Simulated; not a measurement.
Ra4+, configuration [Hg] 6p4 (the NIST ground configuration).

Calculated with a radial shooting solver on a logarithmic mesh with Libxc functionals: scalar-relativistic Kohn-Sham, r2SCAN, spin-unpolarised, spherical densities, finite nucleus; meta-GGA in the generalised Kohn-Sham scheme; Fermi nuclear charge, rms radius 5.7211 fm.

Energy parts (hartree):
part                       energy
total                 -24962.4818
kinetic                28830.3978
electron-nucleus      -62640.6956
Hartree                 9283.3541
exchange-correlation    -435.5381

Orbitals (lengths in bohr, moments of r in powers of bohr):
1s: occ. 2; eigenvalue (hartree) -3832.220; <1/r> 113.5; <r^2> 0.0002964
2s: occ. 2; eigenvalue (hartree) -706.6996; <1/r> 26.74; <r^2> 0.004452
2p: occ. 6; eigenvalue (hartree) -595.8338; <1/r> 22.83; <r^2> 0.003897
3s: occ. 2; eigenvalue (hartree) -176.8538; <1/r> 9.898; <r^2> 0.02849
3p: occ. 6; eigenvalue (hartree) -145.5856; <1/r> 8.782; <r^2> 0.03010
3d: occ. 10; eigenvalue (hartree) -116.4620; <1/r> 8.179; <r^2> 0.02503
4s: occ. 2; eigenvalue (hartree) -44.73489; <1/r> 4.292; <r^2> 0.1333
4p: occ. 6; eigenvalue (hartree) -34.46343; <1/r> 3.819; <r^2> 0.1540
4d: occ. 10; eigenvalue (hartree) -23.41767; <1/r> 3.445; <r^2> 0.1698
4f: occ. 14; eigenvalue (hartree) -11.50046; <1/r> 3.085; <r^2> 0.1772
5s: occ. 2; eigenvalue (hartree) -10.42455; <1/r> 1.883; <r^2> 0.6010
5p: occ. 6; eigenvalue (hartree) -7.35958; <1/r> 1.631; <r^2> 0.7648
5d: occ. 10; eigenvalue (hartree) -3.95627; <1/r> 1.328; <r^2> 1.116
6s: occ. 2; eigenvalue (hartree) -2.60053; <1/r> 0.8011; <r^2> 2.965
6p: occ. 4; eigenvalue (hartree) -1.84620; <1/r> 0.6637; <r^2> 4.166

The highest occupied level is 6p at -50.238 eV. For comparison, the ionisation energy in NIST's Atomic Spectra Database is 53 eV (theoretical). In exact Kohn-Sham theory the highest level is minus the ionisation energy, but local and semilocal functionals leave it too shallow, through self-interaction and a potential that decays too fast; potentials with the right tail come closer. The density falls to 0.001 e/bohr^3 at r = 3.55 bohr. The electron density at the nucleus is 4.846e+06 e/bohr^3 (large components only). Summed over all electrons, <r^2> = 45.44 bohr^2, which gives a Langevin (diamagnetic) susceptibility term of -36 x 10^-6 cm^3/mol.

Beside tabulated values, note that spin-unpolarised runs miss the spin-polarisation part of the exchange energy of open shells, and scalar-relativistic runs lack spin-orbit coupling.

Cost: the calculation behind this needed 0.13 s on one thread (processor not recorded).
